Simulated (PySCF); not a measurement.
[RuCp(CO)2(H2O)]+, C7H7O3Ru (charge +1 and singlet state).
Bonds: Ru1–C2, Ru1–C3, Ru1–C4, Ru1–C5, Ru1–C6, Ru1–C12, Ru1–C14, Ru1–O16, C2–C3, C2–C6, C3–C4, C4–C5, C5–C6, C12–O13, C14–O15. Hydrogens: H7 on C2; H8 on C3; H9 on C4; H10 on C5; H11 on C6; H17, H18 on O16.

Computed by this run: PySCF 2.14.0, PBE0-D3(BJ)/def2-SVP geometry optimisation, gas phase, def2 core potentials past Kr; density fitting, grid level 1; the optimiser is geomeTRIC in internal coordinates, started from a GFN2-xTB structure with every atom displaced at random (about 0.03 Å).

Step 1: E = -16067.0913 eV
```
atom  x, y, z in Å  |  force x, y, z in eV/Å
Ru1     0.1584    0.0600   -0.4991   -1.099   0.656  -0.547
C2     -1.1697   -0.1362    1.3217   -0.375  -0.282   0.102
C3     -0.5507    1.1139    1.3779    1.629  -0.035   0.243
C4      0.8951    0.8846    1.3544   -0.881   0.520   0.445
C5      1.1127   -0.5320    1.3893    0.305   0.277   0.471
C6     -0.1466   -1.1571    1.3097   -0.064  -0.267   0.438
H7     -2.2445   -0.3215    1.3864    0.065  -0.012  -0.279
H8     -0.9512    2.1229    1.4996   -0.390  -0.197  -0.299
H9      1.5820    1.6961    1.5970    0.345  -0.200  -0.400
H10     2.0847   -1.0025    1.5513   -0.081  -0.120  -0.289
H11    -0.3324   -2.2279    1.3807    0.002  -0.050  -0.209
C12     1.6810   -0.2467   -1.5963   -1.516   0.201   1.217
O13     2.5843   -0.4349   -2.2369    1.432  -0.237  -0.951
C14    -0.3019    1.6112   -1.5260    0.725  -1.117   0.494
O15    -0.5343    2.5539   -2.0985   -0.343   0.914  -0.451
O16    -1.2032   -1.2039   -1.6903    0.244  -0.134  -0.042
H17    -0.8105   -1.9222   -2.2034   -0.014  -0.039   0.019
H18    -1.9097   -0.8408   -2.2396    0.016   0.121   0.037
```

Step 2: E = -16067.2484 eV
```
atom  x, y, z in Å  |  force x, y, z in eV/Å
Ru1     0.1322    0.0657   -0.4879   -0.676   0.110  -0.392
C2     -1.1788   -0.1472    1.3323    0.123  -0.157   0.011
C3     -0.5237    1.0991    1.3762   -0.284   0.464   0.204
C4      0.8869    0.8955    1.3456    0.358   0.072   0.502
C5      1.1058   -0.5221    1.4046    0.110  -0.179   0.187
C6     -0.1530   -1.1689    1.3359    0.136   0.200   0.295
H7     -2.2585   -0.3295    1.3551    0.189   0.095  -0.138
H8     -0.9576    2.0994    1.4481   -0.271  -0.165  -0.183
H9      1.6129    1.6982    1.5086    0.055  -0.260  -0.243
H10     2.0786   -1.0019    1.5131   -0.006  -0.083  -0.167
H11    -0.3305   -2.2422    1.3732    0.034  -0.057  -0.105
C12     1.6619   -0.2465   -1.5662    0.098  -0.091   0.033
O13     2.5926   -0.4260   -2.1965   -0.123   0.058   0.144
C14    -0.2922    1.6002   -1.5082    0.164   0.115  -0.115
O15    -0.5408    2.5591   -2.0665   -0.017  -0.016   0.042
O16    -1.1942   -1.1942   -1.6768    0.116  -0.087   0.012
H17    -0.8044   -1.9095   -2.1924    0.020  -0.103  -0.062
H18    -1.8937   -0.8125   -2.2204   -0.028   0.082  -0.022
```

Step 3: E = -16067.3141 eV
```
atom  x, y, z in Å  |  force x, y, z in eV/Å
Ru1     0.1077    0.0710   -0.4793   -0.240  -0.013  -0.163
C2     -1.1682   -0.1472    1.3421    0.020  -0.089   0.064
C3     -0.5298    1.1123    1.3844   -0.059  -0.048   0.045
C4      0.8871    0.8956    1.3577    0.350   0.060   0.217
C5      1.1162   -0.5253    1.4153   -0.300   0.013   0.022
C6     -0.1446   -1.1696    1.3631    0.150   0.216   0.067
H7     -2.2446   -0.3297    1.3285    0.070   0.045  -0.025
H8     -1.0121    2.0919    1.4024   -0.041  -0.082  -0.036
H9      1.6480    1.6736    1.4510   -0.041  -0.088  -0.083
H10     2.0870   -1.0188    1.4652    0.015   0.015  -0.037
H11    -0.3163   -2.2452    1.3725   -0.007  -0.017  -0.033
C12     1.6463   -0.2487   -1.5337    0.736  -0.158  -0.479
O13     2.6003   -0.4204   -2.1423   -0.732   0.136   0.531
C14    -0.2894    1.6035   -1.5061   -0.112   0.527  -0.244
O15    -0.5423    2.5716   -2.0554    0.157  -0.429   0.224
O16    -1.1974   -1.1943   -1.6758    0.043  -0.070  -0.006
H17    -0.8118   -1.9086   -2.1983   -0.006  -0.028  -0.037
H18    -1.8924   -0.7948   -2.2137   -0.004   0.011  -0.026
```

Question: Estimate the geometry and energy of step 4. (The exact step hangs on the optimiser's Hessian estimate; all steps are aligned on step 3, rigid shifts and turns removed.)

Answer: E = -16067.3282 eV, largest force 0.549 eV/Å
```
atom  x, y, z in Å  |  force x, y, z in eV/Å
Ru1     0.0953    0.0735   -0.4784   -0.134   0.013  -0.046
C2     -1.1651   -0.1494    1.3535    0.031  -0.020   0.043
C3     -0.5280    1.1104    1.3928   -0.014   0.018  -0.025
C4      0.8938    0.8998    1.3630    0.028  -0.039   0.045
C5      1.1139   -0.5202    1.4171   -0.020  -0.045  -0.027
C6     -0.1410   -1.1665    1.3730    0.031   0.049  -0.016
H7     -2.2398   -0.3302    1.3336    0.006   0.029   0.011
H8     -1.0276    2.0798    1.3966    0.004   0.004   0.010
H9      1.6641    1.6680    1.4287   -0.038   0.003  -0.016
H10     2.0847   -1.0158    1.4457    0.015   0.017   0.004
H11    -0.3095   -2.2431    1.3730    0.003   0.000  -0.003
C12     1.6396   -0.2493   -1.5217    0.446  -0.097  -0.306
O13     2.6031   -0.4194   -2.1097   -0.441   0.076   0.316
C14    -0.2904    1.6114   -1.5085   -0.078   0.247  -0.089
O15    -0.5308    2.5802   -2.0579    0.107  -0.232   0.113
O16    -1.2033   -1.2013   -1.6861    0.050  -0.026   0.010
H17    -0.8179   -1.9129   -2.2138   -0.004   0.007  -0.009
H18    -1.8974   -0.7980   -2.2230    0.007  -0.003  -0.013
```

The energy changes by -0.0141 eV. The first-order estimate −F·Δx gives -0.0234 eV and the mean of the old and new forces, exact on a quadratic surface, -0.0145 eV. The step makes an angle of 78° with the force vector and moves no atom by more than 0.033 Å.

What follows is the cost of the whole optimisation. The run took 5.5 min of wall time on Arm Neoverse V1, one thread, shared host with 32 logical CPUs at a one-minute load of 19, and the process peaked at 1.0 GiB of memory.
